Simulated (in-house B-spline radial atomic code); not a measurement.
Inner levels of darmstadtium as electrons are removed. A shift is the extra binding of the orbital against the neutral atom ([Rn] 5f14 6d3/2(4) 6d5/2(5) 7s1). The density at the nucleus is averaged over the nuclear charge. Computed with a B-spline radial code for spherical atoms: Dirac-Hartree-Fock, jj configuration that fills j = l - 1/2 first, finite nuclei.

For ions that NIST doesn't list, the configuration is carried over from the isoelectronic series.

A number in brackets counts the electrons of a j subshell.

```json
{"ion": "Ds100+", "configuration": "[He] 2s2 2p6", "shift of 1s1/2 (eV)": "12127", "radius of 1s1/2 (bohr)": "0.010155", "Σ<r²> (bohr²)": "0.016887", "change of density at nucleus (bohr⁻³)": "-1.45718e+06"}
{"ion": "Ds101+", "configuration": "[He] 2s2 2p1/2(2) 2p3/2(3)", "shift of 1s1/2 (eV)": "12853.3", "radius of 1s1/2 (bohr)": "0.010152", "Σ<r²> (bohr²)": "0.014351", "change of density at nucleus (bohr⁻³)": "-1.42513e+06"}
{"ion": "Ds102+", "configuration": "[He] 2s2 2p1/2(2) 2p3/2(2)", "shift of 1s1/2 (eV)": "?", "radius of 1s1/2 (bohr)": "?", "Σ<r²> (bohr²)": "?", "change of density at nucleus (bohr⁻³)": "?"}
{"ion": "Ds103+", "configuration": "[He] 2s2 2p1/2(2) 2p3/2(1)", "shift of 1s1/2 (eV)": "?", "radius of 1s1/2 (bohr)": "?", "Σ<r²> (bohr²)": "?", "change of density at nucleus (bohr⁻³)": "?"}
{"ion": "Ds104+", "configuration": "[He] 2s2 2p1/2(2)", "shift of 1s1/2 (eV)": "15063.5", "radius of 1s1/2 (bohr)": "0.010141", "Σ<r²> (bohr²)": "0.0070046", "change of density at nucleus (bohr⁻³)": "-1.3271e+06"}
{"ion": "Ds105+", "configuration": "[He] 2s2 2p1/2(1)", "shift of 1s1/2 (eV)": "16172.4", "radius of 1s1/2 (bohr)": "0.01013", "Σ<r²> (bohr²)": "0.0056414", "change of density at nucleus (bohr⁻³)": "-1.65479e+06"}
{"ion": "Ds106+", "configuration": "[He] 2s2", "shift of 1s1/2 (eV)": "17293.2", "radius of 1s1/2 (bohr)": "0.010119", "Σ<r²> (bohr²)": "0.0043121", "change of density at nucleus (bohr⁻³)": "-1.9933e+06"}
{"ion": "Ds107+", "configuration": "[He] 2s1", "shift of 1s1/2 (eV)": "18154", "radius of 1s1/2 (bohr)": "0.010119", "Σ<r²> (bohr²)": "0.0022906", "change of density at nucleus (bohr⁻³)": "-3.97672e+06"}
{"ion": "Ds108+", "configuration": "1s2", "shift of 1s1/2 (eV)": "?", "radius of 1s1/2 (bohr)": "?", "Σ<r²> (bohr²)": "?", "change of density at nucleus (bohr⁻³)": "?"}
{"ion": "Ds109+", "configuration": "1s1", "shift of 1s1/2 (eV)": "21658.1", "radius of 1s1/2 (bohr)": "0.010059", "Σ<r²> (bohr²)": "0.00014688", "change of density at nucleus (bohr⁻³)": "-1.50472e+07"}
```

**Question.** Fill in the row of Ds102+.

**Answer.** shift of 1s1/2 (eV): 13584.8; radius of 1s1/2 (bohr): 0.010148; Σ<r²> (bohr²): 0.011859; change of density at nucleus (bohr⁻³): -1.39277e+06.

**Question.** Fill in the row of Ds103+.

**Answer.** shift of 1s1/2 (eV): 14321.5; radius of 1s1/2 (bohr): 0.010145; Σ<r²> (bohr²): 0.0094107; change of density at nucleus (bohr⁻³): -1.3601e+06.

**Question.** Fill in the row of Ds108+.

**Answer.** shift of 1s1/2 (eV): 19020.3; radius of 1s1/2 (bohr): 0.010113; Σ<r²> (bohr²): 0.00029692; change of density at nucleus (bohr⁻³): -5.98997e+06.

Timing: 11 timed runs behind this took 0.11 to 1.8 s of wall time each (median 0.17 s), on one thread (processor not recorded).
